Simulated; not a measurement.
Consider the cleavage of the Si–Sn bond: `[CH3][SnH]([F])[SiH3]` + `OCF` → `FCO[SiH3]` + `[CH3][SnH2][F]`.

Program: an electronic-structure code. Geometries: PBE0-D4/def2-TZVP. ΔE: electronic, gas phase. CBS: MP2 limit from def2 TZ/QZ plus the TZ coupled-cluster correction, frozen cores. DFT in def2-TZVPP. HSE06 is defined as in plane-wave codes. def2 core potentials past Kr. For Sn outer-core shells are correlated without core-valence functions, which leaves a few kJ/mol of doubt a bond. Each species was taken in one conformer, which may not be the lowest.

Question: Is it downhill or uphill in electronic energy at CCSD(T)/CBS, and by how much? (An estimate is asked.)

Answer: The calculation gave: Downhill: ΔE = -50.7 kJ/mol.

Question: What do these levels give: BLYP-D4, r2SCAN0-D4, HSE06-D4, BHLYP-D4, PBE0, r2SCANh, r2SCAN0, CCSD(T)/def2-SVP, HF/def2-TZVPP, SCS-MP2/def2-QZVPP, HF/CBS(def2), MP2/CBS(def2)? (An estimate is asked.)

Answer: Computed: BLYP-D4 -47.7, r2SCAN0-D4 -50.5, HSE06-D4 -37.7, BHLYP-D4 -59.6, PBE0 -39.0, r2SCANh -49.9, r2SCAN0 -51.0, CCSD(T)/def2-SVP -48.5, HF/def2-TZVPP -75.6, SCS-MP2/def2-QZVPP -61.0, HF/CBS(def2) -77.6, MP2/CBS(def2) -53.1 kJ/mol.

Largest T1 diagnostic among the species: 0.013.

From PBE to PBE0 (25 % exact exchange), in def2-TZVPP and without D4, ΔE moves by −6.7 kJ/mol. Leaving LDA and LC-ωPBE aside and taking each functional with its dispersion term where it has one, the values, not all of them listed here, spread over 28.4 kJ/mol, from CAM-B3LYP-D4 to PBE-D4. LDA lies −5.7 kJ/mol from PBE without D4. In def2-TZVPP, CCSD(T) changes the Hartree–Fock value by +20.4 kJ/mol (the triples alone add +2.6 kJ/mol) and MP2 changes it by +18.0 kJ/mol.

Wall times of runs on species here (6 to 11 atoms): HSE06-D4/def2-TZVPP single point (2 runs), 1 to 2.9 s each on 2 threads; LC-wPBE/def2-TZVPP single point (2 runs), 2.5 to 2.8 s each on 2 to 4 threads; r2SCAN0-D4/def2-TZVPP single point (4 runs), 1.4 to 6 s each on 2 to 4 threads; PBE0-D4/def2-TZVP vibrational analysis (4 runs), 24 s to 2.2 min each on 2 to 4 threads. They ran on AMD EPYC 7B13 or Arm Neoverse V1 (where recorded). Some hosts were shared with other jobs. The program was a development build.
